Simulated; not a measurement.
Reactions of AlBH4S, SMILES `B[S][AlH2]`.

Program: an electronic-structure code. Geometries: PBE0-D4/def2-TZVP. ΔE: electronic, gas phase. CCSD(T)/CBS is the MP2 limit (def2-TZVPP, def2-QZVPP) plus CCSD(T) − MP2 in def2-TZVPP, frozen cores. This one scheme is used for every species, atoms too. Double bonds are as drawn, so ΔE can hold a change between cis and trans. DFT in def2-TZVPP. B3LYP here is the variant with VWN-RPA as its local correlation; programs differ in this. No spin–orbit coupling; open shells (•) take unrestricted orbitals. Spin–orbit coupling would lower the free atoms: a little for Al, B, S. One conformer a species, not always the lowest.

```tsv
reaction	HF/CBS(def2) (kcal/mol)	ωB97X-V (kcal/mol)	B3LYP-D4 (kcal/mol)
`B[S][AlH2]` + `O[Si](O)(O)O` → `O[Si](O)(O)[O][AlH2]` + `BS`	-17.2	-14.3	-15.6
`B[S][AlH2]` + `O[SiH](S)Cl` → `BO[SiH](S)Cl` + `[AlH2][SH]`	-16.2	-12.3	-13.2
`B[S][AlH2]` + `CBNC` → `BN(C)BC` + `[AlH2][SH]`	-6.2	-5.0	-4.9
`B[S][AlH2]` + `OC[SiH2][SiH3]` → `[AlH2][O]C[SiH2][SiH3]` + `BS`	-10.4	-9.5	-11.0
`B[S][AlH2]` → Al• + B• + 4 H• + S•	391.0	505.9	501.8
`B[S][AlH2]` + `F/C=C\S` → `F/C=C/[S][AlH2]` + `BS`	3.5	-0.8	0.7
`B[S][AlH2]` + `C[SiH2]N` → `BN[SiH2]C` + `[AlH2][SH]`	-15.9	-15.0	-15.7
`B[S][AlH2]` + `NCS` → `[AlH2][NH]CS` + `BS`	0.0	-1.2	-2.8
`B[S][AlH2]` + `[SiH3]N[SiH3]` → `B[SiH2]N[SiH3]` + `[AlH2][SH]`	24.6	24.7	25.2
`B[S][AlH2]` + `FCCCl` → `BC(F)CCl` + `[AlH2][SH]`	21.0	20.7	21.0
```

Problem. Give the CCSD(T)/CBS values in the same order. (Estimate.)

Solution. Computed: -13.9, -11.6, -5.0, -8.7, 501.4, -0.3, -14.5, -0.6, 25.6, 22.1 kcal/mol.

Largest T1 diagnostic: 0.018, for Al•.

Wall times of runs on species here (5 to 14 atoms): PBE0-D4/def2-TZVPP single point (21 runs), 0.55 to 7 s each; wB97X-V/def2-TZVPP single point (21 runs), 1.6 to 18 s each; PBE0-D4/def2-TZVP relaxation (21 runs), 4.1 s to 3.8 min each; PBE0-D4/def2-TZVP vibrational analysis (15 runs), 8 s to 6 min each. They ran on 2 to 4 threads of various AMD EPYC and Arm Neoverse processors (where recorded). Some hosts were shared, so the times are rough. The program was a development build.
